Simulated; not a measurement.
Task: All-electron atom: Cf+ in [Rn] 5f10 7s1 (the NIST ground configuration). Method: non-relativistic Kohn-Sham, LDA (Slater exchange, Perdew-Wang correlation), spin-unpolarised, spherical densities, point nucleus; relativity is left out, which matters for an element this heavy; computed with a radial shooting solver on a logarithmic mesh with Libxc functionals. Some entries of the table are withheld. Estimate them.

orbital,occ.,eigenvalue (eV),<r^2> (bohr^2),<r> (bohr)
1s,2,-114486.8,(1),0.01543
2s,2,(2),0.004858,0.06442
2p,6,-19510.76,0.003560,0.05427
3s,2,-5175.734,0.02899,0.1596
3p,6,-4873.788,(3),0.1511
3d,10,-4307.770,0.01981,0.1305
4s,2,-1348.148,0.1275,0.3369
4p,6,-1205.510,0.1271,0.3352
4d,10,-938.1395,0.1240,0.3289
4f,14,-564.7471,0.1122,0.3111
5s,2,-296.2401,0.5208,0.6830
5p,6,(4),0.5623,0.7081
5d,10,-136.7329,0.6833,0.7760
6s,2,-43.9883,2.723,1.560
6p,6,-28.4555,(5),1.769
5f,10,-18.1931,1.433,1.086
7s,1,-8.0031,19.48,4.175

Result: 
(1) 1s <r^2> (bohr^2): 0.0003180
(2) 2s eigenvalue (eV): -20117.29
(3) 3p <r^2> (bohr^2): 0.02635
(4) 5p eigenvalue (eV): -238.6819
(5) 6p <r^2> (bohr^2): 3.531

Time and hardware: the calculation behind this took 0.2 s (wall time) on one thread (processor not recorded).
